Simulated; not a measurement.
Pr3+, 56 electrons, occupied as [Xe] 4f1 5d1 (not the ground configuration). Calculated with a radial shooting solver on a logarithmic mesh with Libxc functionals: scalar-relativistic Kohn-Sham, PBE, spin-unpolarised, spherical densities, point nucleus.

Normalised radial functions P(r) = r R(r), r in bohr:

r,4f
0.0008518,0.0000
0.001136,0.0000
0.001515,0.0000
0.002021,0.0000
0.002696,0.0000
0.003595,0.0000
0.004757,0.0000
0.006345,0.0000
0.008462,0.0000
0.01129,0.0000
0.01505,0.0001
0.02008,0.0002
0.02678,0.0007
0.03572,0.0019
0.04764,0.0050
0.06354,0.0127
0.08407,0.0302
0.1121,0.0686
0.1495,0.1441
0.1995,0.2751
0.266,0.4699
0.3548,0.7069
0.4732,0.9236
0.6312,1.0312
0.8419,0.9745
1.123,0.7823
1.498,0.5332
1.982,0.3043
2.643,0.1340
3.525,0.0432
4.701,0.0090
6.27,0.0010

4f: eigenvalue -36.486 eV, 0 radial nodes, <r> = 0.944 bohr, 90 % of the charge inside 1.58 bohr.

Timing: the run behind this needed 0.19 s of wall time on one thread (processor not recorded).
